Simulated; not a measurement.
The numbers below are computed, except where a source is named.
All-electron atom: Cu IV in [Ar] 3d8.

Level of theory: Dirac Kohn-Sham, PBE, spin-unpolarised, spherical densities, finite nucleus; open shells are shared between the two j in proportion to 2j + 1; Fermi nuclear charge, rms radius 3.8823 fm (a radial shooting solver on a logarithmic mesh with Libxc functionals).

Energy parts (hartree):
part                       energy
total                 -1652.37695
kinetic                1681.13831
electron-nucleus      -3939.40445
Hartree                 672.14720
exchange-correlation    -66.25802

Orbitals (lengths in bohr, moments of r in powers of bohr; r(max) is where P^2 peaks):
orbital  occ.  eigenvalue (hartree)       <r^4>   r(max)
1s1/2       2             -326.9028  0.00003438  0.03411
2s1/2       2             -40.76876    0.007403   0.1967
2p1/2       2             -35.92592    0.005329   0.1564
2p3/2       4             -35.17296    0.005624   0.1591
3s1/2       2              -5.90380      0.5319   0.6118
3p1/2       2              -4.39391      0.6835   0.6116
3p3/2       4              -4.29637      0.7209   0.6194
3d3/2     3.2              -1.80458       2.022   0.5863
3d5/2     4.8              -1.79250       2.065   0.5890

The highest occupied level is 3d5/2 at -48.776 eV. For comparison, the ionisation energy in NIST's Atomic Spectra Database is 57.38 eV (semi-empirical). In exact Kohn-Sham theory the highest level is minus the ionisation energy, but local and semilocal functionals leave it too shallow, through self-interaction and a potential that decays too fast; potentials with the right tail come closer.

Beside tabulated values, note that spin-unpolarised runs miss the spin-polarisation part of the exchange energy of open shells.

The run behind this needed 0.09 s on one thread (processor not recorded).
